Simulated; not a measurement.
Values are calculated unless marked as measured or tabulated.
All-electron atom: Fm+ in [Rn] 5f11 7s1 7p1 (not the ground configuration).

Code: a radial shooting solver on a logarithmic mesh with Libxc functionals. Model: scalar-relativistic Kohn-Sham, LDA (Slater exchange, Perdew-Wang correlation), spin-unpolarised, spherical densities, point nucleus.

Energy parts (eV):
| part | energy |
|---|---|
| total | -944677.30 |
| kinetic | 1160624.83 |
| electron-nucleus | -2436644.31 |
| Hartree | 345865.73 |
| exchange-correlation | -14523.54 |

Orbitals (lengths in bohr, moments of r in powers of bohr):
| orbital | occ. | eigenvalue (eV) | <r> |
|---|---|---|---|
| 1s | 2 | -142905.1 | 0.01197 |
| 2s | 2 | -27625.45 | 0.05023 |
| 2p | 6 | -22154.74 | 0.04812 |
| 3s | 2 | -7165.304 | 0.1300 |
| 3p | 6 | -5677.669 | 0.1364 |
| 3d | 10 | -4562.059 | 0.1247 |
| 4s | 2 | -1920.642 | 0.2792 |
| 4p | 6 | -1437.164 | 0.3050 |
| 4d | 10 | -1012.483 | 0.3151 |
| 4f | 14 | -582.6589 | 0.3047 |
| 5s | 2 | -453.2944 | 0.5655 |
| 5p | 6 | -297.7646 | 0.6426 |
| 5d | 10 | -152.0150 | 0.7418 |
| 6s | 2 | -74.4951 | 1.237 |
| 6p | 6 | -38.1339 | 1.564 |
| 5f | 11 | -19.6853 | 1.070 |
| 7s | 1 | -12.4034 | 3.219 |
| 7p | 1 | -6.8961 | 4.413 |

The highest occupied level is 7p at -6.896 eV. The density falls to 0.001 e/bohr^3 at r = 4.99 bohr. Summed over all electrons, <r^2> = 82.26 bohr^2, which gives a Langevin (diamagnetic) susceptibility term of -65.2 x 10^-6 cm^3/mol.

Time and hardware: the calculation behind this needed 0.24 s (wall time) on one thread (processor not recorded).
